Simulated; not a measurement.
Reactions of CH8GeOSi, SMILES `[OH][GeH2][CH2][SiH3]`.

Computed with an electronic-structure code on PBE0-D4/def2-TZVP structures; ΔE is electronic, products minus reactants. CBS: MP2 limit from def2 TZ/QZ plus the TZ coupled-cluster correction, frozen cores. This one scheme is used for every species. No spin–orbit coupling; open shells (•) take unrestricted orbitals. For Ge outer-core shells are correlated without core-valence functions, which leaves a few kJ/mol of doubt a bond. Scalar relativity is left out up to krypton. Each species was taken in one conformer, which may not be the lowest.

```csv
reaction,MP2/CBS(def2) (kcal/mol),HF/CBS(def2) (kcal/mol)
`[OH][GeH2][CH2][SiH3]` + `NCF` → `[OH][GeH2][NH]CF` + `C[SiH3]`,-5.5,-7.3
`[OH][GeH2][CH2][SiH3]` → `O[SiH2][CH2][GeH3]`,-15.6,-15.8
`[OH][GeH2][CH2][SiH3]` + H₂ → `[OH][GeH3]` + `C[SiH3]`,-2.4,-12.1
`[OH][GeH2][CH2][SiH3]` + H–F → `[F][GeH2][CH2][SiH3]` + H₂O,-7.7,-11.4
`[OH][GeH2][CH2][SiH3]` → `C[SiH2][GeH2][OH]`,-1.5,-2.0
`[OH][GeH2][CH2][SiH3]` → `[CH2][GeH2][OH]`• + `[SiH3]`•,98.1,63.9
`[OH][GeH2][CH2][SiH3]` + HCl → `[SiH3][CH2][GeH2][Cl]` + H₂O,-13.7,-12.6
`[OH][GeH2][CH2][SiH3]` → `C[SiH3]` + `[OH][GeH]`,26.8,18.9
```

(1) Give the CCSD(T)/CBS values in the same order. (An estimate is asked.)

Largest T1 diagnostic: 0.016, for `[OH][GeH]`.

## Answers

(1) The calculation gave: -5.5, -15.3, -4.0, -8.2, -2.5, 94.0, -12.8, 23.7 kcal/mol.

Wall-clock times of runs on species here (2 to 12 atoms): PBE0-D4/def2-TZVP relaxation (16 runs), 0.15 s to 4 min each; PBE0-D4/def2-TZVP vibrational analysis (13 runs), 0.15 s to 5.6 min each. They ran on 2 to 4 threads of various AMD EPYC, Arm Neoverse and Intel Xeon processors (where recorded). Some hosts were shared with other jobs. The program was a development build.
